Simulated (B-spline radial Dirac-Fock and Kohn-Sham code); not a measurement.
Electron momentum distribution of Pu⁸⁸⁺: Compton profiles

System: the Pu⁸⁸⁺ ion in the configuration [He] 2s2 2p2.

The computed values come from a radial finite-basis atomic code: the impulse approximation on Dirac-Fock orbitals of the configuration average with a finite nucleus. pz is in atomic units of momentum; subshell profiles are per electron, for a selection of subshells; open shells are spread over both j values by their weights.

```
 pz   J total   J 2s1/2   J 2p1/2   J 2p3/2
  0   0.09081    0.0248    0.0119    0.0142
1.2   0.09062    0.0247    0.0119    0.0142
1.8   0.09039    0.0246    0.0119    0.0142
2.5   0.08999    0.0244    0.0119    0.0142
3.6   0.08912    0.0240    0.0119    0.0142
5.2   0.08732    0.0232    0.0119    0.0142
7.5   0.08376    0.0215    0.0119    0.0141
 11   0.07658    0.0182    0.0117    0.0138
 15   0.06681    0.0141    0.0114    0.0132
 22   0.04940   0.00761    0.0101    0.0111
 31   0.03203   0.00276   0.00772   0.00751
 45   0.01763  0.000750   0.00416   0.00324
 65  0.009402  0.000626   0.00148  0.000840
 93  0.004539  0.000428  0.000382  0.000145
```

J(0) = 0.09081. The 2s1/2 subshell gives the largest part, 55 %.

Mean momentum ⟨p⟩ by subshell (a.u.): 1s1/2 116, 2s1/2 42.8, 2p1/2 55.1, 2p3/2 44.1.
